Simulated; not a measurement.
Eu V, configuration [Kr] 4d10 4f5 5s1.5 5p6 5f0.5 (fractional occupations, a model configuration). Method: Dirac Kohn-Sham, PBE, spin-unpolarised, spherical densities, finite nucleus; open shells are shared between the two j in proportion to 2j + 1; Fermi nuclear charge, rms radius 5.1115 fm; computed with a radial shooting solver on a logarithmic mesh with Libxc functionals.

Radial electron density D(r) = 4 pi r^2 rho(r):

```
   r/bohr * D(r) (the largest magnitude, 109, reaches the edge; | marks zero)
 0.001988 |     *
 0.002694 |        *
 0.003651 |             *
 0.004949 |                    *
 0.006707 |                           *
  0.00909 |                                   *
  0.01232 |                                         *
   0.0167 |                                          *
  0.02263 |                                       *
  0.03067 |                                     *
  0.04156 |                                          *
  0.05632 |                                                    *
  0.07633 |                                                      *
   0.1026 |                                             *
   0.1391 |                                          *
   0.1885 |                                                *
   0.2555 |                                     *
   0.3462 |                    *
   0.4692 |                      *
    0.636 |                    *
   0.8619 |         *
    1.168 |     *
    1.583 |  *
    2.146 |*
    2.908 *
    3.941 *
    5.341 *
    7.238 *
     9.81 *
```

D(r) has 4 maxima, at r = 0.0155, 0.0688, 0.192, 0.525 bohr, and minima at 0.0299, 0.126, 0.381 bohr, inside which lie 2.01, 11.19, 29.29 electrons.

Timing: the run behind this needed 0.2 s on one thread (processor not recorded).
